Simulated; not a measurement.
All-electron atom: K I in [Ar] 4s1. Method: scalar-relativistic Kohn-Sham, r2SCAN, spin-polarised, spherical densities, finite nucleus; open shells are filled with parallel spins first; meta-GGA in the generalised Kohn-Sham scheme; Fermi nuclear charge, rms radius 3.4349 fm; computed with a radial shooting solver on a logarithmic mesh with Libxc functionals.

Normalised radial functions P(r) = r R(r), r in bohr:

```
   r/bohr * 2p up, o 4s up (the largest magnitude, 1.62, reaches the edge; | marks zero, & curves that meet)
  0.01052                             *o
  0.01594                             |&
  0.02417                             |o*
  0.03664                             |o *
  0.05554                             |o     *
  0.08419                             o           *
   0.1276                             o                  *
   0.1935                            o|                        *
   0.2933                           o |                          *
   0.4446                             o                    *
   0.6739                             | o       *
    1.022                             |  &
    1.549                             &
    2.347                         o   *
    3.558                     o       *
    5.394                      o      *
    8.177                          o  *
     12.4                            o*
```

2p up: eigenvalue -283.91 eV, 0 radial nodes, <r> = 0.350 bohr, 90 % of the charge inside 0.578 bohr. 4s up: eigenvalue -2.595 eV, 3 radial nodes at r = 0.107, 0.470, 1.59 bohr, <r> = 4.97 bohr, 90 % of the charge inside 7.43 bohr.

The calculation behind this needed 0.27 s (wall time) on one thread (processor not recorded).
